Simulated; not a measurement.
All-electron atom: H I in 1s1 (the NIST ground configuration).

Method: scalar-relativistic Kohn-Sham, exchange-only r2SCAN, spin-polarised, spherical densities, finite nucleus; open shells are filled with parallel spins first; meta-GGA in the generalised Kohn-Sham scheme; Gaussian nuclear charge, rms radius 0.8783 fm; computed with a radial shooting solver on a logarithmic mesh with Libxc functionals.

Energy parts (hartree):
| part | energy |
|---|---|
| total | -0.50018 |
| kinetic | 0.50019 |
| electron-nucleus | -1.00001 |
| Hartree | 0.31035 |
| exchange | -0.31071 |

Orbitals (lengths in bohr, moments of r in powers of bohr):
orbital  occ.  eigenvalue (hartree)  <r^4>
1s up       1              -0.29495  25.17

The highest occupied level is 1s up at -8.026 eV. The spin density at the nucleus is 0.3264 e/bohr^3 (1s 0.3264). For comparison, the ionisation energy in NIST's Atomic Spectra Database is 13.598 eV (theoretical). In exact Kohn-Sham theory the highest level is minus the ionisation energy, but local and semilocal functionals leave it too shallow, through self-interaction and a potential that decays too fast; potentials with the right tail come closer. Summed over all electrons, <r^2> = 3.105 bohr^2, which gives a Langevin (diamagnetic) susceptibility term of -2.46 x 10^-6 cm^3/mol. Spin moment in Bohr magnetons: 1.

The calculation behind this took 0.11 s (wall time) on one thread (processor not recorded).
